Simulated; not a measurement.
Reactions of F$_{3}$H$_{3}$OSiTi (`[F][Ti]([F])([F])[O][SiH3]`).

Gas-phase electronic energies from the program, PBE0-D4/def2-TZVP geometries. CBS: MP2 limit from def2 TZ/QZ plus the TZ coupled-cluster correction, frozen cores. This one scheme is used for every species. Functionals use def2-TZVPP. def2 core potentials past Kr. For Br, Sn, Ti outer-core shells are correlated without core-valence functions, which leaves a few kJ/mol of doubt a bond. Scalar relativity is left out up to krypton. One conformer a species, not always the lowest.

```json
{"reaction": "`[F][Ti]([F])([F])[O][SiH3]` + `[OH][Sn][Br]` → `[SiH3][O][Sn][Br]` + `[OH][Ti]([F])([F])[F]`", "PBE-D4 (eV)": "0.02", "CCSD(T)/CBS(def2) (eV)": "0.01"}
{"reaction": "`[F][Ti]([F])([F])[O][SiH3]` + H–F → `[F][Ti]([F])([F])[F]` + `O[SiH3]`", "PBE-D4 (eV)": "-0.19", "CCSD(T)/CBS(def2) (eV)": "-0.02"}
{"reaction": "`[F][Ti]([F])([F])[O][SiH3]` + `[OH][SnH]([F])[F]` → `[F][SnH]([F])[O][SiH3]` + `[OH][Ti]([F])([F])[F]`", "PBE-D4 (eV)": "0.19", "CCSD(T)/CBS(def2) (eV)": "0.15"}
{"reaction": "`[F][Ti]([F])([F])[O][SiH3]` + `C#CC=C` → `C#C/C=C\\[SiH3]` + `[OH][Ti]([F])([F])[F]`", "PBE-D4 (eV)": "1.03", "CCSD(T)/CBS(def2) (eV)": "1.20"}
{"reaction": "`[F][Ti]([F])([F])[O][SiH3]` + `C[Si](C)(C)O` → `C[Si](C)(C)[O][Ti]([F])([F])[F]` + `O[SiH3]`", "PBE-D4 (eV)": "-0.12", "CCSD(T)/CBS(def2) (eV)": "-0.12"}
{"reaction": "`[F][Ti]([F])([F])[O][SiH3]` + CH₃NH₂ → `C[NH][Ti]([F])([F])[F]` + `O[SiH3]`", "PBE-D4 (eV)": "0.69", "CCSD(T)/CBS(def2) (eV)": "0.69"}
{"reaction": "`[F][Ti]([F])([F])[O][SiH3]` + HCl → `[F][Ti]([F])([F])[Cl]` + `O[SiH3]`", "PBE-D4 (eV)": "0.05", "CCSD(T)/CBS(def2) (eV)": "0.14"}
{"reaction": "`[F][Ti]([F])([F])[O][SiH3]` + HBr → `[F][Ti]([F])([F])[Br]` + `O[SiH3]`", "PBE-D4 (eV)": "0.04", "CCSD(T)/CBS(def2) (eV)": "0.12"}
{"reaction": "`[F][Ti]([F])([F])[O][SiH3]` + `BN[SiH2]C` → `BN([SiH3])[SiH2]C` + `[OH][Ti]([F])([F])[F]`", "PBE-D4 (eV)": "0.68", "CCSD(T)/CBS(def2) (eV)": "0.74"}
{"reaction": "`[F][Ti]([F])([F])[O][SiH3]` + `OC(O)F` → `OC(F)O[SiH3]` + `[OH][Ti]([F])([F])[F]`", "PBE-D4 (eV)": "0.23", "CCSD(T)/CBS(def2) (eV)": "0.27"}
```

Largest T1 diagnostic: 0.024, for `[F][Ti]([F])([F])[Cl]`.

Wall times of runs on species here (2 to 18 atoms): PBE-D4/def2-TZVPP single point (23 runs), 0.2 to 8 s each on 2 to 4 threads, plus one NVIDIA H100 GPU for 2 of the runs; PBE0-D4/def2-TZVPP single point (23 runs), 0.15 to 9 s each on 2 to 4 threads, plus one NVIDIA H100 GPU for 2 of the runs; CCSD(T)/def2-TZVPP single point (23 runs), 0.25 s to 12 min each on 2 to 4 threads, plus one NVIDIA H100 GPU for 4 of the runs; PBE0-D4/def2-TZVP vibrational analysis (21 runs), 1.2 s to 3.8 min each on 2 to 4 threads, plus one NVIDIA H100 GPU for 2 of the runs. They ran on various AMD EPYC and Arm Neoverse processors (where recorded). Some hosts and some GPUs were shared with other jobs. The program was a development build.
